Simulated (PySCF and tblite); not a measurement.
4 regioisomers of C7H12Si:

```
isomer                                                         SMILES
     A  [SiH3:1][C@H:2]1[C@H:3]2[CH:4]=[CH:5][C@@H:6]1[CH2:7][CH2:8]2
     B  [SiH3:1][C@H:2]1[CH2:3][C@H:4]2[CH:5]=[CH:6][C@@H:7]1[CH2:8]2
     C   [SiH3:1][C:2]1=[CH:3][C@H:4]2[CH2:5][CH2:6][C@@H:7]1[CH2:8]2
     D  [SiH3:1][C@:2]12[CH:3]=[CH:4][C@H:5]([CH2:6][CH2:7]1)[CH2:8]2
```

Computed spectrum of one of them (conformer average at 298.15 K; GFN1-xTB geometries, energies wB97X/6-31+G* (D3(BJ) added where defined), GIAO shieldings PW91/pcSseg-1, SCF tolerance 1e-06; references on GFN2-xTB geometries), in ppm: ¹H (against TMS): 7.07 (1H), 3.07 (1H), 2.99 (1H), 1.95 (1H), 1.91 (1H), 1.59 (1H), 1.26 (1H), 1.21 (1H), 1.19 (1H). ¹³C (against TMS): 162.1 (1C), 148.7 (1C), 55.0 (1C), 54.1 (1C), 51.0 (1C), 29.9 (1C), 28.6 (1C). ²⁹Si (against TMS): -94.3 (1Si). Of the H, only those on carbon are given.

**Question.** Which isomer is it?

**Answer.** C. Signals are matched in order of shift, without assignment. After a straight-line scaling (slope 0.85 to 1.15) of computed carbon shifts, the largest errors are A 7.5 ppm (at 148.7), B 5.9 ppm (at 28.6), C 2.1 ppm (at 54.1), D 10.6 ppm (at 51.0). Assigned: ¹H (against TMS): 7.07 (H3, 1H), 3.07 (H7, 1H), 2.99 (H4, 1H), 1.95 (H5a, 1H), 1.91 (H6a, 1H), 1.59 (H8a, 1H), 1.26 (H8b, 1H), 1.21 (H5b, 1H), 1.19 (H6b, 1H). ¹³C (against TMS): 162.1 (C3), 148.7 (C2), 55.0 (C8), 54.1 (C7), 51.0 (C4), 29.9 (C5), 28.6 (C6). ²⁹Si (against TMS): -94.3 (Si1). For comparison, at another level (GFN2-xTB geometries, energies B3LYP/def2-SVP (IEF-PCM, acetonitrile) (D3(BJ) added where defined), GIAO shieldings mPW1PW91/pcSseg-1 (IEF-PCM, acetonitrile)) the isomers give: A: ¹H (against TMS): 6.38 (H4/H5, 2H), 2.87 (H3/H6, 2H), 1.90 (H7a/H8a, 2H), 1.16 (H7b/H8b, 2H), 1.09 (H2, 1H). ¹³C (against TMS): 146.4 (C4/C5), 50.4 (C2), 49.2 (C3/C6), 29.7 (C7/C8). ²⁹Si (against TMS): -72.5 (Si1). B: ¹H (against TMS): 6.47 (H5, 1H), 6.45 (H6, 1H), 2.89 (H4, 1H), 2.88 (H7, 1H), 2.14 (H3a, 1H), 1.49 (H8a, 1H), 1.47 (H2, 1H), 1.21 (H8b, 1H), 0.86 (H3b, 1H). ¹³C (against TMS): 145.9 (C5), 144.2 (C6), 55.8 (C8), 49.3 (C7), 46.9 (C4), 30.4 (C3), 20.9 (C2). ²⁹Si (against TMS): -66.7 (Si1). C: ¹H (against TMS): 7.04 (H3, 1H), 2.89 (H4, 1H), 2.87 (H7, 1H), 1.83 (H5a, 1H), 1.80 (H6a, 1H), 1.33 (H8a, 1H), 1.18 (H8b, 1H), 1.04 (H5b, 1H), 0.97 (H6b, 1H). ¹³C (against TMS): 162.4 (C3), 147.8 (C2), 52.9 (C8), 49.8 (C7), 48.0 (C4), 28.1 (C5), 27.3 (C6). ²⁹Si (against TMS): -84.2 (Si1). D: ¹H (against TMS): 6.60 (H4, 1H), 6.27 (H3, 1H), 2.92 (H5, 1H), 1.89 (H6a, 1H), 1.80 (H7a, 1H), 1.36 (H8a, 1H), 1.15 (H6b, 1H), 1.11 (H8b, 1H), 1.10 (H7b, 1H). ¹³C (against TMS): 146.8 (C3), 146.8 (C4), 56.6 (C8), 47.3 (C5), 38.0 (C2), 32.1 (C7), 29.4 (C6). ²⁹Si (against TMS): -66.1 (Si1). H not on carbon is left out.

Unscaled ²⁹Si shifts at such levels can be off by tens of ppm; differences between conformers or isomers are more reliable. Shifts are unscaled: against experiment ¹³C can be off by 15 ppm or more and ¹H by 0.8 ppm.

Run time: the run behind this (20 atoms in its input) took 5.8 min (wall time) on one thread of Arm Neoverse V1, with a peak memory of 1.2 GiB. The host was shared with other jobs, which can slow a run.
